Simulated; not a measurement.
Species: the thorium ion Th30+. Configuration: [Kr] 4d10 4f14. Calculated with a radial shooting solver on a logarithmic mesh with Libxc functionals: non-relativistic Kohn-Sham, TPSS, spin-polarised, spherical densities, point nucleus; meta-GGA in the generalised Kohn-Sham scheme; relativity is left out, which matters for an element this heavy.

Normalised radial functions P(r) = r R(r), r in bohr:

r              4p       4d      4f
0.000803   0.0024   0.0000  0.0000
0.001021   0.0038   0.0000  0.0000
0.001298   0.0060   0.0000  0.0000
0.001663   0.0097   0.0001  0.0000
0.002114   0.0154   0.0002  0.0000
0.002709   0.0247   0.0004  0.0000
0.003444   0.0385   0.0008  0.0000
0.004413   0.0606   0.0017  0.0000
0.00561    0.0926   0.0034  0.0000
0.007132   0.1395   0.0067  0.0001
0.00914    0.2087   0.0132  0.0002
0.01162    0.3001   0.0252  0.0005
0.01489    0.4214   0.0482  0.0013
0.01893    0.5586   0.0880  0.0030
0.02406    0.6955   0.1554  0.0070
0.03083    0.7935   0.2683  0.0165
0.0392     0.7810   0.4316  0.0364
0.05023    0.5786   0.6567  0.0787
0.06386    0.1564   0.9003  0.1579
0.08118   -0.4322   1.0916  0.2981
0.104     -0.9900   1.0965  0.5323
0.1322    -1.1398   0.7701  0.8537
0.1695    -0.6179   0.0417  1.2475
0.2154     0.4365  -0.8743  1.5951
0.2761     1.5216  -1.6486  1.7798
0.3509     1.9462  -1.8727  1.6839
0.4461     1.6066  -1.5281  1.3261
0.5717     0.8827  -0.8856  0.8241
0.7268     0.3237  -0.3603  0.3914
0.9314     0.0684  -0.0894  0.1242
1.184      0.0081  -0.0131  0.0252

4p: eigenvalue -1689.2 eV, 2 radial nodes at r = 0.0684, 0.197 bohr, <r> = 0.371 bohr, 90 % of the charge inside 0.532 bohr. 4d: eigenvalue -1459.9 eV, 1 radial node at r = 0.171 bohr, <r> = 0.366 bohr, 90 % of the charge inside 0.537 bohr. 4f: eigenvalue -1144.7 eV, 0 radial nodes, <r> = 0.349 bohr, 90 % of the charge inside 0.534 bohr.

Cost: the run behind this took 0.2 s of wall time on one thread (processor not recorded).
